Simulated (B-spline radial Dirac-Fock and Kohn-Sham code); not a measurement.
**Elastic and transport cross sections of moscovium for electrons**

These are calculated numbers from a radial finite-basis atomic code; the model is relativistic (Dirac) partial waves in the static field of the Dirac-Fock atom with Furness-McCarthy exchange, without polarisation or absorption potentials. σ_tr1 and σ_tr2 weight the cross section with 1 − P₁ and 1 − P₂ of cos θ; "backward" is the share scattered beyond 90°.

```csv
energy (eV),σ (a₀²),σ_tr1 (a₀²),σ_tr2 (a₀²),σ/σ_tr1,backward (%)
346,21.9,3.70,4.52,5.93,6.1
388,20.5,3.66,4.74,5.59,5.8
417,19.6,3.65,4.86,5.37,5.9
487,17.9,3.63,4.97,4.95,6.5
500,17.7,3.62,4.97,4.88,6.7
690,15.1,3.41,4.48,4.42,9.6
722,14.8,3.37,4.35,4.40,10
767,?,?,?,?,?
1000,13.0,2.89,3.35,4.49,11
1240,11.9,2.52,2.73,4.74,9.8
1360,11.5,2.35,2.49,4.89,9.2
1430,11.2,2.26,2.37,4.98,8.9
1500,11.0,2.17,2.27,5.07,8.6
2000,9.69,1.68,1.72,5.77,7.0
2060,9.56,1.63,1.67,5.86,6.9
```

Question: Fill in the row for 767 eV.

Answer: σ = 14.4 a₀², σ_tr1 = 3.29 a₀², σ_tr2 = 4.18 a₀², σ/σ_tr1 = 4.39, backward 10 %. The ratio σ/σ_tr1 is roughly the number of elastic collisions that randomise the direction.
